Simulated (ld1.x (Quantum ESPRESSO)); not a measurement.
**Building the TM potential for Pr (Z = 59) (Wu–Cohen, fully relativistic).**

praseodymium, norm-conserving Troullier–Martins (Kleinman–Bylander form), made with ld1.x (Quantum ESPRESSO) 7.5 (Wu–Cohen, fully relativistic). Core [Kr] 4d10, reference 4f3 5s2 5p6 5d0 6s2 6p0. Waves: 5p (bound): rc 2.35 bohr; 5d (bound, empty): rc 3.25 bohr; 4f (bound): rc 0.95 bohr; 5s (bound): rc 2.30 bohr. Local part: the s channel. Core correction: Bessel-smoothed model core, default radius (core density twice the valence density).

Open shells are filled in proportion to 2j + 1 (rel_dist='average').

Occupied shells without a wave of their own: 6s. They enter only through the test configuration that unscreens the potential, and ld1.x also counts them in the model core charge.

Task: Does this generation succeed?

Result: No. ld1.x (Quantum ESPRESSO) 7.5 stopped with "run_pseudo: Errors in PS-KS equation": the pseudo-atom solver did not find the valence states with the expected number of nodes, which is the usual sign of a ghost state. Before that it printed "Warning: n=4, l=3 expected 0 nodes, found 1".

The run behind this lasted 1.6 s of wall time on one thread (processor not recorded).
